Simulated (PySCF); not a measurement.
Ionisation energy along the 6-electron series

Calculated with PySCF 2.14 and a two-component X2C-1e Hamiltonian (Gaussian nucleus, no Breit or QED terms), each ion in its own even-tempered basis scaled to its charge; GMP2 freezes nothing and drops the highest virtual spinors. Values in eV. NIST values: (m) measured, (s) semi-empirical, (t) theoretical.

```
   ion  configuration  GHF (spin-free)  GMP2 (spin-free)  GHF (screened spin-orbit)  GMP2 (screened spin-orbit)             NIST
 Db⁹⁹⁺   [He] 2s2 2p2          37888.2           37889.1                    43874.9                     43877.2  43800 ± 500 (t)
Sg¹⁰⁰⁺   [He] 2s2 2p2          38708.0           38708.9                    45025.9                     45028.3  44900 ± 500 (t)
Bh¹⁰¹⁺   [He] 2s2 2p2          39538.9           39539.7                    46206.1                     46208.4  46100 ± 500 (t)
```

Between Z = 105 and Z = 107 the GMP2 (screened spin-orbit) value grows as Z to the power 2.74.
